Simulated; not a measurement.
Results of a calculation; reference values are marked as such.
Trend from Tl to U: ionisation energy by Delta-SCF between NIST ground configurations, and size. Level of theory: scalar-relativistic Kohn-Sham, r2SCAN, spin-unpolarised, spherical densities, finite nucleus; meta-GGA in the generalised Kohn-Sham scheme; Fermi nuclear charge, rms radius of each element as measured or else 0.836 A^(1/3) + 0.57 fm (a radial shooting solver on a logarithmic mesh with Libxc functionals).

species,configuration,IE (eV),NIST (eV),kind,-e(HOMO) (eV),outermost,<r> outermost (bohr)
Tl,[Hg] 6p1,4.947,6.108,exp.,2.272 (6p),6p,3.78
Pb,[Hg] 6p2,6.557,7.417,exp.,3.530 (6p),6p,3.33
Bi,[Hg] 6p3,8.014,7.286,exp.,4.694 (6p),6p,3.03
Po,[Hg] 6p4,9.398,8.418,exp.,5.819 (6p),6p,2.80
At,[Hg] 6p5,10.749,9.318,exp.,6.933 (6p),6p,2.62
Rn,[Rn],12.085,10.749,exp.,8.047 (6p),6p,2.47
Fr,[Rn] 7s1,3.670,4.073,exp.,2.119 (7s),7s,5.76
Ra,[Rn] 7s2,5.407,5.278,exp.,3.325 (7s),7s,4.82
Ac,[Rn] 6d1 7s2,4.969,5.380,exp.,2.131 (6d),7s,4.40
Th,[Rn] 6d2 7s2,6.117,6.307,exp.,3.024 (6d),7s,4.10
Pa,[Rn] 5f2 6d1 7s2,5.262,5.9,semi-emp.,2.064 (5f),7s,4.19
U,[Rn] 5f3 6d1 7s2,5.287,6.194,exp.,2.238 (6d),7s,4.12

Reference values: NIST Atomic Spectra Database (exp. = measured, semi-emp. = semi-empirical, theory = theoretical value adopted there). Spin polarisation and multiplet splitting are left out, so open shells lie too high by an amount that depends on their filling. Spin-orbit splitting is averaged out at the scalar-relativistic level.

Beside tabulated values, note that spin-unpolarised runs miss the spin-polarisation part of the exchange energy of open shells, and scalar-relativistic runs lack spin-orbit coupling.

Cost: 24 timed runs behind this took 0.1 to 0.16 s of wall time each (median 0.14 s), on one thread (processor not recorded).
